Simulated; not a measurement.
Calculated with an electronic-structure code (gas phase, PBE0-D4/def2-TZVP geometries, no zero-point term in ΔE). CCSD(T)/CBS is the MP2 limit (def2-TZVPP, def2-QZVPP) plus CCSD(T) − MP2 in def2-TZVPP, frozen cores. Functionals use def2-TZVPP. B3LYP here is the variant with VWN-RPA as its local correlation; programs differ in this. Scalar relativity is left out up to krypton. One conformer a species, not always the lowest.

Consider the formal exchange of groups at a B–Zn bond: `[F][Zn][BH][SiH3]` + disilane → `[SiH3]B[SiH2][SiH3]` + `[F][ZnH]`.

| level | ΔE (eV) |
| --- | --- |
| ωB97X-V | 0.01 |
| ωB97M-V | 0.01 |
| PBE | -0.01 |
| PBE0 | -0.01 |
| B3LYP | 0.08 |
| MP2/def2-TZVPP | 0.01 |
| CCSD/def2-TZVPP | 0.01 |
| HF/CBS(def2) | 0.10 |

Q: What does CCSD(T)/CBS give? (Estimate.)

A: The calculation gave: +0.01 eV. The listed levels differ from it by 0.00, 0.00, -0.02, -0.02, 0.07, 0.00, 0.00, 0.09 eV.

Largest T1 diagnostic among the species: 0.018.

The D4 term adds −0.09 eV with B3LYP and −0.05 eV with PBE0; it sums over pairs of atoms, weighted by their polarisabilities, and B3LYP, whose exchange is more repulsive, gets the larger term. In def2-TZVPP, CCSD(T) changes the Hartree–Fock value by −0.11 eV (the triples alone add −0.02 eV) and MP2 by −0.09 eV.

Wall times of runs on species here (3 to 13 atoms): PBE0-D4/def2-TZVPP single point (4 runs), 0.81 to 4.1 s each; CCSD(T)/def2-TZVPP single point (2 runs), 6.5 s to 2 min each. They ran on 2 to 4 threads of various AMD EPYC and Arm Neoverse processors (where recorded). Some hosts were shared, and the program was a development build.
